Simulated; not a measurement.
Input (PBE0/def2-QZVPP): A basis named .json is the Basis Set Exchange file of that set.

Input:
```yaml
crystal:
  periodic: [false, false, false]
  atoms:
    - {symbol: Au, position_ang: [-0.00000000, -0.00000000, -0.39734904]}
    - {symbol: Cl, position_ang: [0.00000000, 0.00000000, 1.84650434]}
basis:
  gaussian:
    orbitals: def2-QZVPP.json
hamiltonian:
  xc: {name: PBE0}
total_charge: 1
magnetization: {spin_polarized: true, initial_magnetization: 1}
```

Output:

```
WARN dft: RAYON_NUM_THREADS=1 ignored (pool sized by the plan → 1); use --threads N
Functional definition: PBE0
integrals: 0.06 GiB planned
852 factors; their error is unknown
mean field: 0.77 GiB planned
mean field evaluation 1: about -16198.6355 eV, gradient 3.6e1 eV
mean field evaluation 2: about -16188.0613 eV, gradient 6.4e1 eV
mean field evaluation 4: about -16202.6339 eV, gradient 2.1e0 eV
mean field evaluation 8: about -16202.6519 eV, gradient 7.5e-2 eV
mean field evaluation 16: about -16202.6830 eV, gradient 1.3e-4 eV
mean field -16202.68295328 eV, -595.4376159600 hartree, gradient 1.1e-5 eV, S^2 0.756386; 1 other end points of the search recorded, 0 dependent functions left out
reference -16202.68297649 eV, -595.4376168131 hartree; 18, 17 occupied and 140, 141 virtual orbitals, 852 factors
Total energy: -16202.68297649 eV, -595.4376168131 hartree
```
